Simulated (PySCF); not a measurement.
# Ionisation energy of Rn by level of theory

Rn [Rn] (1S) → Rn⁺ [Xe] 4f14 5d10 6s2 6p5 (2P), as a difference of total energies. Computed with PySCF 2.14 in cc-pVTZ-PP with ECP60MDF (5s4p3d1f, 39 functions), with a scalar-relativistic core potential. Correlated levels: valence: 5s2 5p6 5d10 frozen. The calculations carry no spin-orbit coupling.

```
           method  ionisation energy (eV)  difference from reference (eV)
              UHF                  10.844                          +0.096
           r2SCAN                  11.757                          +1.009
           M06-2X                  11.628                          +0.880
    MP2 (valence)                  11.573                          +0.825
SCS-MP2 (valence)                  11.515                          +0.767
   CCSD (valence)                  11.512                          +0.764
CCSD(T) (valence)                  11.543                          +0.795
```

Reference: 10.748 eV (measured; NIST Atomic Spectra Database, ionization energies).

The reference lies between the lowest fine-structure levels, while these numbers refer to the centres of the terms.

Errors of the correlated levels include the incompleteness of this basis and the frozen core.
